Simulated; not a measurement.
Computed with an electronic-structure code on PBE0-D4/def2-TZVP structures; ΔE is electronic, products minus reactants. CCSD(T)/CBS adds triple-zeta CCSD(T) − MP2 to the extrapolated MP2 energy (def2 sets, frozen cores). This one scheme is used for every species. DFT in def2-TZVPP. For Se outer-core shells are correlated without core-valence functions, which leaves a few kJ/mol of doubt a bond. Scalar relativity is left out up to krypton. One conformer a species, not always the lowest.

`C[Se][SiH2][Se]C` + `ClB(Cl)Cl` → `C[Se][SiH2]Cl` + `C[Se]B(Cl)Cl`  (redistribution)

| level | ΔE (kJ/mol) | difference from CCSD(T)/CBS |
| --- | --- | --- |
| PBE-D4 | -27.3 | 5.6 |
| ωB97X-V | -30.0 | 2.9 |
| ωB97M-V | -29.3 | 3.6 |
| PBE | -27.7 | 5.2 |
| PBE0 | -28.2 | 4.7 |
| HF/def2-TZVPP | -30.6 | 2.3 |
| MP2/def2-TZVPP | -32.8 | 0.1 |
| SCS-MP2/def2-TZVPP | -32.4 | 0.5 |
| CCSD/def2-TZVPP | -31.0 | 1.9 |
| HF/def2-QZVPP | -31.1 | 1.8 |
| CCSD(T)/CBS | -32.9 | 0 |

Largest T1 diagnostic among the species: 0.011.

CCSD(T)/CBS has its own doubt, a few kJ/mol and more with outer-core shells, so smaller differences from it don't rank the levels.

Wall-clock times of runs on species here: PBE0-D4/def2-TZVP vibrational analysis (3 runs), 16 s to 2.1 min each. They ran on 4 threads of Arm Neoverse V1 or Arm Neoverse V2 (where recorded). Some shared hosts; development build.
